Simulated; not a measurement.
Q: Charge is removed step by step from the 3s1/2 level of the bismuth ion Bi4+, starting from [Xe] 4f14 5d10 6s1. Method: Dirac Kohn-Sham, PBEsol, spin-unpolarised, spherical densities, finite nucleus; Fermi nuclear charge, rms radius 5.5211 fm; computed with a radial shooting solver on a logarithmic mesh with Libxc functionals. At the starting occupation the eigenvalue is -3959.3 eV. Estimate the energy to remove one whole electron from this level, the eigenvalue at the end, and how far E(n) bends from a straight line.

A: Delta-SCF 3997.5 eV; final eigenvalue -4036.0 eV; the deviation from the straight line is -9.597 eV at 0.5 electron removed, the largest on the grid computed. Slater's transition state (half an electron removed) gives 3997.4 eV. Integrating minus the eigenvalue over the occupation (Janak's theorem) gives 3997.5 eV. The mean slope of the eigenvalue, de/dn, is 76.8 eV per electron.

Time and hardware: 5 timed runs behind this took 0.14 to 0.16 s of wall time each (median 0.14 s), on one thread (processor not recorded).
